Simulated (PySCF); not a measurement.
Screening by computed properties: pick the candidate that meets the target.

Species are written as SMILES; each is one conformer at its optimised geometry, gas phase, non-relativistic unless stated. Electronic properties by PySCF.

The conformers computed, where there is a choice (atom-mapped SMILES and torsion angles):
- `[CH3:1][C:2]#[C:3][C:4]([F:5])([F:6])[SiH2:7][SiH2:8][NH2:9]`: C3–C4–Si7–Si8 179°, C4–Si7–Si8–N9 178°, H–N9–Si8–Si7 -53°, H–N9–Si8–Si7 169°
- `[CH2:1]=[CH:2][C:3]([F:4])([C:5]#[C:6][CH3:7])[C:8]#[C:9][CH3:10]`: C1–C2–C3–F4 2°
- `[CH3:1][SiH2:2][PH:3][SiH2:4][C:5]#[C:6][CH2:7][SiH3:8]`: C1–Si2–P3–Si4 -166°, Si2–P3–Si4–C5 -70°
- `[CH3:1][Si@H:2]([O:3][SiH3:4])[Si@@H:5]([CH3:6])[PH2:7]`: C1–Si2–O3–Si4 -43°, C1–Si2–Si5–C6 157°, H–P7–Si5–Si2 -65°, H–P7–Si5–Si2 -158°
- `[CH3:1][C@H:2]([SiH2:3][Cl:4])[SiH2:5][CH2:6][SiH3:7]`: C1–C2–Si3–Cl4 174°, C1–C2–Si5–C6 -54°, C2–Si5–C6–Si7 -179°

The conformers of `CN(C)[Si@@H]1NC[Si@@H](O)N1` aren't listed.

**Question.** Wanted: smallest rotational constant between 0.5 GHz and 0.7 GHz (GFN2-xTB) and dipole moment above 1.6 D (PBE0/pcSseg-1), at GFN2-xTB geometries. Which candidate meets both?
A. `C[SiH2]P[SiH2]C#CC[SiH3]`
B. `CC#CC1=CC=C[C@]1(C)F`
C. `C=CC(F)(C#CC)C#CC`
D. `CC#CC(F)(F)[SiH2][SiH2]N`

**Answer.** C. Computed values:
| species | smallest rotational constant | dipole moment |
| --- | --- | --- |
| C[SiH2]P[SiH2]C#CC[SiH3] | 0.367 GHz | 1.39 D |
| CC#CC(F)(F)[SiH2][SiH2]N | 0.451 GHz | 2.87 D |
| C=CC(F)(C#CC)C#CC | 0.621 GHz | 2.59 D |
| CC#CC1=CC=C[C@]1(C)F | 0.737 GHz | 1.90 D |

**Question.** Wanted: HOMO energy between -6.7 eV and -6.2 eV (PBE0/pcSseg-1) and HOMO–LUMO gap above 6.8 eV (PBE0/pcSseg-1), at GFN2-xTB geometries. Which candidate meets both?
A. `C[Si@H](O[SiH3])[Si@@H](C)P`
B. `CC#CC(F)(F)[SiH2][SiH2]N`
C. `C[SiH2]P[SiH2]C#CC[SiH3]`
D. `CN(C)[Si@@H]1NC[Si@@H](O)N1`
E. `[C@@]1(F)(C=CC=C1C#CC)C`
F. `C[C@H]([SiH2]Cl)[SiH2]C[SiH3]`

**Answer.** D. Computed values:
| species | HOMO energy | HOMO–LUMO gap |
| --- | --- | --- |
| C[C@H]([SiH2]Cl)[SiH2]C[SiH3] | -8.05 eV | 8.20 eV |
| CC#CC(F)(F)[SiH2][SiH2]N | -7.33 eV | 6.71 eV |
| C[Si@H](O[SiH3])[Si@@H](C)P | -7.19 eV | 6.87 eV |
| C[SiH2]P[SiH2]C#CC[SiH3] | -7.05 eV | 6.98 eV |
| CN(C)[Si@@H]1NC[Si@@H](O)N1 | -6.26 eV | 7.50 eV |
| [C@@]1(F)(C=CC=C1C#CC)C | -6.13 eV | 4.48 eV |

Cost: 7 timed runs behind this (PBE0/pcSseg-1 NMR shielding; inputs of 18 to 22 atoms) needed 35 s to 2.2 min of wall time each (median 47 s), on one thread of various Arm Neoverse and Intel Xeon processors. The hosts were shared with other jobs.
